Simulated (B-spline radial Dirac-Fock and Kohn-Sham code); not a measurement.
# Magnetic form factor of the 5d shell of Rn¹⁴⁺

System: radon as Rn¹⁴⁺, configuration [Xe] 4f14 5d4.

Method: relativistic Hartree-Fock (Dirac-Fock) wave functions, averaged over the configuration. Computed with a radial atomic solver. ⟨j_K⟩ is the integral of the 5d radial density with the spherical Bessel function j_K(4πsr), s = sin θ/λ.

| s (Å⁻¹) | ⟨j0⟩ | ⟨j2⟩ | ⟨j4⟩ |
| --- | --- | --- | --- |
| 0 | 1.0000 | 0.0000 | 0.0000 |
| 0.05 | 0.9817 | 0.0073 | 0.0000 |
| 0.1 | 0.9284 | 0.0282 | 0.0003 |
| 0.15 | 0.8451 | 0.0601 | 0.0014 |
| 0.2 | 0.7390 | 0.0987 | 0.0041 |
| 0.25 | 0.6190 | 0.1395 | 0.0091 |
| 0.3 | 0.4943 | 0.1776 | 0.0171 |
| 0.35 | 0.3733 | 0.2091 | 0.0282 |
| 0.4 | 0.2628 | 0.2311 | 0.0420 |
| 0.45 | 0.1680 | 0.2420 | 0.0577 |
| 0.5 | 0.0915 | 0.2418 | 0.0744 |
| 0.6 | -0.0053 | 0.2126 | 0.1056 |
| 0.7 | -0.0388 | 0.1592 | 0.1267 |
| 0.8 | -0.0320 | 0.1003 | 0.1329 |
| 0.9 | -0.0079 | 0.0498 | 0.1244 |
| 1 | 0.0175 | 0.0146 | 0.1053 |
| 1.1 | 0.0357 | -0.0047 | 0.0808 |
| 1.2 | 0.0445 | -0.0112 | 0.0560 |
| 1.4 | 0.0398 | -0.0026 | 0.0173 |
| 1.6 | 0.0226 | 0.0126 | -0.0010 |

Radial moments of the shell: ⟨r²⟩ = 1.002, ⟨r⁴⟩ = 1.432, ⟨r⁶⟩ = 2.716 in powers of bohr.
